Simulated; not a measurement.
Species: Ni2+. Configuration: [Ne] 3p6 3d8 4f2 (not the ground configuration).

All-electron calculation, scalar-relativistic Kohn-Sham, r2SCAN, spin-polarised, spherical densities, finite nucleus; open shells are filled with parallel spins first; meta-GGA in the generalised Kohn-Sham scheme; Fermi nuclear charge, rms radius 3.7757 fm. Program: a radial shooting solver on a logarithmic mesh with Libxc functionals.

Energy parts (eV):
| part | energy |
|---|---|
| total | -41068.340 |
| kinetic | 41637.568 |
| electron-nucleus | -97367.105 |
| Hartree | 16325.822 |
| exchange-correlation | -1664.626 |

Orbitals (lengths in bohr, moments of r in powers of bohr; r(90%) holds 90 % of the orbital's charge):
| orbital | occ. | eigenvalue (eV) | r(90%) |
|---|---|---|---|
| 1s up | 1 | -8301.290 | 0.0966 |
| 1s down | 1 | -8301.302 | 0.0966 |
| 2s up | 1 | -1049.129 | 0.379 |
| 2s down | 1 | -1047.414 | 0.378 |
| 2p up | 3 | -909.1676 | 0.352 |
| 2p down | 3 | -907.8678 | 0.351 |
| 3s up | 0 | -167.9405 | 1.08 |
| 3s down | 0 | -164.3466 | 1.08 |
| 3p up | 3 | -126.3034 | 1.15 |
| 3p down | 3 | -122.7877 | 1.16 |
| 3d up | 5 | -59.4759 | 1.36 |
| 3d down | 3 | -56.0787 | 1.39 |
| 4p up | 0 | -25.8022 | 3.43 |
| 4p down | 0 | -24.1469 | 3.36 |
| 4d up | 0 | -14.3442 | 4.82 |
| 4f up | 2 | -7.3639 | 7.13 |

The highest occupied level is 4f up at -7.364 eV. The configuration is held as typed, so some empty levels lie below it. The density falls to 0.001 e/bohr^3 at r = 5.50 bohr. The spin density at the nucleus is -1.931 e/bohr^3 (1s -0.017, 2s -1.914). Spin moment in Bohr magnetons: 4. The electron density at the nucleus is 1.951e+04 e/bohr^3 (large components only).

Timing: the run behind this took 0.24 s (wall time) on one thread (processor not recorded).
